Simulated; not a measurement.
Cost and result for the atomization energy of CH$_{5}$AlOSiTe (`[TeH]C1[O][AlH][SiH2]1`) (10 atoms, 10 bonds).

| atom | x (Å) | y (Å) | z (Å) |
| --- | --- | --- | --- |
| Te1 | 1.1622 | 1.9136 | 1.2934 |
| C2 | -0.4398 | 0.6977 | 0.4903 |
| O3 | -0.7648 | -0.4116 | 1.3172 |
| Al4 | -0.5181 | -1.8193 | 0.3379 |
| Si5 | -0.0439 | -0.0630 | -1.2420 |
| H6 | 2.3589 | 1.0307 | 0.5539 |
| H7 | -1.2789 | 1.4002 | 0.4632 |
| H8 | -0.7235 | -3.3026 | 0.8400 |
| H9 | -1.0575 | 0.3109 | -2.2695 |
| H10 | 1.3053 | 0.2436 | -1.7845 |

Charge 0, multiplicity 1. Correlated methods include outer-core shells of Te, which these sets cover unevenly. Te: def2 effective core potential. The structure was optimised at the PBE0-D4/def2-TZVP level. Program: an electronic-structure code. All runs use 4 threads of an Arm Neoverse V1 on a shared host. Times are those of one run each, without the atoms' runs, and a repeat can differ threefold. Electronic energies, without spin–orbit coupling; frozen cores. CCSD(T)/CBS adds CCSD(T) − MP2 in def2-TZVPP to the MP2 limit, and its time is that of the two runs behind it. T1 = 0.015. With those shells the extrapolation isn't a true limit. B3LYP takes the VWN-RPA correlation (the form of Gaussian; ORCA's B3LYP/G).

CCSD(T)/CBS is a level of theory with its own doubt, some kJ/mol a heavy atom from the limit and from the frozen cores, so smaller differences don't rank the functionals.

| level | functions | wall time | atomization (kcal/mol) | difference from CCSD(T)/CBS | per bond |
| --- | --- | --- | --- | --- | --- |
| PBE-D4/def2-TZVPP (with forces) | 266 | 3.6 s | 754.3 | 7.9 | 0.8 |
| PBE0-D4/def2-TZVPP | 266 | 4.9 s | 738.0 | -8.4 | -0.8 |
| r2SCAN-D4/def2-TZVPP (with forces) | 266 | 8 s | 744.2 | -2.2 | -0.2 |
| B3LYP-D4/def2-TZVPP (with forces) | 266 | 8 s | 737.8 | -8.6 | -0.9 |
| B2PLYP/def2-TZVPP | 266 | 9 s | 727.7 | -18.7 | -1.9 |
| ωB97X-V/def2-TZVPP | 266 | 13 s | 746.3 | -0.1 | 0.0 |
| ωB97M-V/def2-TZVPP (with forces) | 266 | 19 s | 739.8 | -6.6 | -0.7 |
| MP2/def2-QZVPP | 486 | 29 s | 747.6 | 1.2 | 0.1 |
| CCSD(T)/def2-TZVPP | 266 | 5 min | 720.3 | -26.1 | -2.6 |
| CCSD(T)/CBS(def2) | – | 5.5 min | 746.4 | 0.0 | 0.0 |

The D4 term adds +12.2 kcal/mol with B3LYP and +6.4 kcal/mol with PBE0; it sums over pairs of atoms, weighted by their polarisabilities, and B3LYP, whose exchange is more repulsive, gets the larger term. From PBE to PBE0 (25 % exact exchange), in def2-TZVPP and without D4, the atomization energy moves by −15.2 kcal/mol: exact exchange takes away binding that semilocal exchange gives to molecules. In def2-TZVPP, CCSD(T) changes the Hartree–Fock value by +213.9 kcal/mol (the triples alone add +15.6 kcal/mol) and MP2 changes it by +225.6 kcal/mol; breaking electron pairs costs correlation energy, which Hartree–Fock lacks.

Spin–orbit coupling would lower the free Te atoms strongly, and the atomization energy with them, by more than many differences here.
